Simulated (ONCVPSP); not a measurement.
**What one change does to a pseudopotential (protactinium (Pa), ONCV)**

Pa, optimised norm-conserving Vanderbilt (ONCV), made with ONCVPSP 4.0.1 (PBEsol, scalar-relativistic). Core [Xe] 4f14 5d10, reference 5f1.5 6s2 6p6 6d1.5 7s2. Waves: 6s+7s: rc 2.40 bohr, ncon 5, nbas 10, qcut 4 1/bohr, 2 projectors; 6p: rc 1.80 bohr, ncon 4, nbas 7, qcut 3.8 1/bohr, 2 projectors, debl 1.5 Ha; 6d: rc 2.75 bohr, ncon 5, nbas 9, qcut 3.8 1/bohr, 2 projectors, debl 3.2 Ha; 5f: rc 1.95 bohr, ncon 4, nbas 9, qcut 7.7 1/bohr, 2 projectors, debl 3.4 Ha. Local part: polynomial inside 1.70 bohr (lpopt 5, dvloc0 6 Ha). Core correction: none.

All-electron outer shells of the reference configuration (PBEsol, scalar-relativistic, ld1.x):

```json
{"shell": "5d", "level (eV)": "-95.06", "outermost node (bohr)": "0.43", "outermost maximum (bohr)": "0.81"}
{"shell": "6s", "level (eV)": "-47.04", "outermost node (bohr)": "0.80", "outermost maximum (bohr)": "1.39"}
{"shell": "6p", "level (eV)": "-23.39", "outermost node (bohr)": "0.91", "outermost maximum (bohr)": "1.65"}
{"shell": "7s", "level (eV)": "-4.37", "outermost node (bohr)": "1.78", "outermost maximum (bohr)": "3.50"}
{"shell": "5f", "level (eV)": "-3.72", "outermost node (bohr)": "0.45", "outermost maximum (bohr)": "1.11"}
{"shell": "6d", "level (eV)": "-2.76", "outermost node (bohr)": "1.10", "outermost maximum (bohr)": "2.40"}
```

Change: d: qcut 5.6.

Cutoffs: the cutoffs (Ha) at which the residual kinetic energy of the hardest occupied pseudo-wave falls to 1 and 0.1 mHa per electron; they do not see the model core or the augmentation charge, which bear on the density cutoff. Errors are all-electron minus pseudo energies relative to the spin-unpolarised reference configuration.

Task: Predict the effect on cutoff, ghosts and configuration errors.

Result: The potential gets neither clearly harder nor softer (38 Ha and 46 Ha → 38 Ha and 46 Ha); both files keep a bound ghost (s); of the 4 tests that both files solve, the error grows in 0 and shrinks in 2 by more than 15 % and 0.3 meV (median size 11.2 → 10.1 meV).

```csv
quantity,base,changed
"cutoff, loose",38 Ha,38 Ha
"cutoff, tight",46 Ha,46 Ha
loose cutoff by channel,"s 7.7 Ha, p 38 Ha, d 4.4 Ha, f 26 Ha","s 7.7 Ha, p 38 Ha, d 6.0 Ha, f 26 Ha"
bound ghosts,s,s
GHOST(+) flags under 300 eV,s at 140.4 eV,s at 140.4 eV
"error for 5f2 6s2 6p6 6d1 7s2, meV [ΔE -0.26 eV]",+4.3,+2.8
"error for 5f2 6s2 6p6 6d1 7s1, meV [ΔE 6.37 eV]",+9.6,+8.5
"error for 5f2 6s2 6p6 6d1 7s0, meV [ΔE 18.19 eV]",+13,+12
"error for 5f2 6s2 6p6 6d0 7s2 7p1, meV [ΔE 1.38 eV]",+16,+12
s: phases at 2.44 bohr within 0.05 rad from the reference energy up to (Ha; the scan ends near 5),0.3,0.3
p: phases at 1.82 bohr within 0.05 rad from the reference energy up to (Ha; the scan ends near 5),4.0,4.0
d: phases at 2.79 bohr within 0.05 rad from the reference energy up to (Ha; the scan ends near 5),to the end of the scan,to the end of the scan
f: phases at 1.98 bohr within 0.05 rad from the reference energy up to (Ha; the scan ends near 5),to the end of the scan,to the end of the scan
```

 A true bound ghost makes a file unfit for plane-wave use even where its test errors are small: the radial tests pick states by their node count and pass the ghost by.

Time and hardware: of two timed runs behind this, the shorter needed 9.2 s of wall time and the longer 9.4 s, on one thread (processor not recorded).
